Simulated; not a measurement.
Reactions of C$_{2}$H$_{7}$NSi (`C=N[SiH2]C`).

Isolated molecules relaxed with PBE0-D4/def2-TZVP; ΔE leaves out vibrations. CCSD(T)/CBS adds triple-zeta CCSD(T) − MP2 to the extrapolated MP2 energy (def2 sets, frozen cores). This one scheme is used for every species, atoms too. Functionals use def2-TZVPP. No spin–orbit coupling; open shells (•) take unrestricted orbitals. Spin–orbit coupling would lower the free atoms: a little for C, Si. One conformer a species, not always the lowest.

| reaction | CCSD(T)/CBS(def2) (kJ/mol) |
| --- | --- |
| `C=N[SiH2]C` + HCl → `C=N[SiH2]Cl` + CH₄ | -112 |
| `C=N[SiH2]C` + `B1CN1` → `C=N[SiH2]N1BC1` + CH₄ | -86 |
| `C=N[SiH2]C` + silanol → `C=N[SiH2]O[SiH3]` + CH₄ | -126 |
| `C=N[SiH2]C` → `C=N` + `C[SiH]` | 274 |
| `C=N[SiH2]C` + `N[SiH3]` → `C[SiH2]N[SiH3]` + `C=N` | -22 |
| `C=N[SiH2]C` → 2 C• + 7 H• + N• + Si• | ? |
| `C=N[SiH2]C` → `C=NC` + `[SiH2]` | ? |
| `C=N[SiH2]C` + `OBCl` → `C[SiH2]B(O)Cl` + `C=N` | 64 |
| `C=N[SiH2]C` → `CN1C[SiH2]1` | 126 |
| `C=N[SiH2]C` + `CCS` → `CCS[SiH2]C` + `C=N` | ? |

Problem. Fill in the missing values. (Best estimate.)

Solution. The calculation gave: `C=N[SiH2]C` → 2 C• + 7 H• + N• + Si•: +4028.7 kJ/mol; `C=N[SiH2]C` → `C=NC` + `[SiH2]`: +331.1 kJ/mol; `C=N[SiH2]C` + `CCS` → `CCS[SiH2]C` + `C=N`: -21.0 kJ/mol.

Largest T1 diagnostic: 0.014, for `[SiH2]`.

Wall-clock times of runs on species here (2 to 15 atoms): PBE0-D4/def2-TZVPP single point (19 runs), 0.2 to 3.7 s each on 2 to 4 threads, plus one NVIDIA H100 GPU for one of the runs; PBE0-D4/def2-TZVP vibrational analysis (16 runs), 0.9 s to 2.8 min each on 2 to 4 threads. They ran on various AMD EPYC, Arm Neoverse and Intel Xeon processors (where recorded). Some hosts and some GPUs were shared with other jobs. The program was a development build.
